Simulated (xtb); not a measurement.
xtb input (GFN2-xTB):

```bash
xtb mol.xyz --gfn 2 --sp --chrg 0 --uhf 1
```
mol.xyz:
```
17

C      3.21166938     0.17924526     0.07799400
C      1.89764241    -0.39947063     0.45265236
C      0.70502449     0.29178037    -0.21188316
C     -0.63980834    -0.29134089     0.21282498
C     -1.81895708     0.39612821    -0.45962713
O     -3.07980382    -0.10230877    -0.02462939
H      4.12742813    -0.37721142     0.22225063
H      3.29227621     1.21391540    -0.22884692
H      1.76273719    -0.34989181     1.54643783
H      1.88061214    -1.47078925     0.21902992
H      0.81247329     0.22236200    -1.29888475
H      0.73207068     1.35925768     0.03140783
H     -0.75981111    -0.21127740     1.29716855
H     -0.66477198    -1.36138880    -0.02754504
H     -1.72645105     0.31792553    -1.55103922
H     -1.82631194     1.45890517    -0.21041638
H     -3.12524629    -1.04139109    -0.23429373
```

End of the output:

```
    14   1 H    0.999 --     4 C    0.975
    15   1 H    1.000 --     5 C    0.971
    16   1 H    0.998 --     5 C    0.973
    17   1 H    0.919 --     6 O    0.905
 ---------------------------------------------------------------------------

Topologies differ in total number of bonds
Writing topology from bond orders to xtbtopo.mol

molecular dipole:
                 x           y           z       tot (Debye)
 q only:        0.338      -0.357      -0.110
   full:        0.425      -0.525      -0.182       1.778
molecular quadrupole (traceless):
                xx          xy          yy          xz          yz          zz
 q only:       -5.624       2.875       3.759       1.856      -0.154       1.865
Note: The following floating-point exceptions are signalling: IEEE_UNDERFLOW_FLAG IEEE_DENORMAL
normal termination of xtb
  q+dip:       -8.854       3.911       6.008       2.904       0.321       2.846
   full:       -8.197       4.171       5.580       2.889       0.238       2.617

           -------------------------------------------------
          | TOTAL ENERGY              -20.285242045502 Eh   |
          | GRADIENT NORM               0.020466309269 Eh/α |
          | HOMO-LUMO GAP               8.959117726718 eV   |
           -------------------------------------------------

------------------------------------------------------------------------
------------------------------------------------------------------------
 total:
 SCF:
```
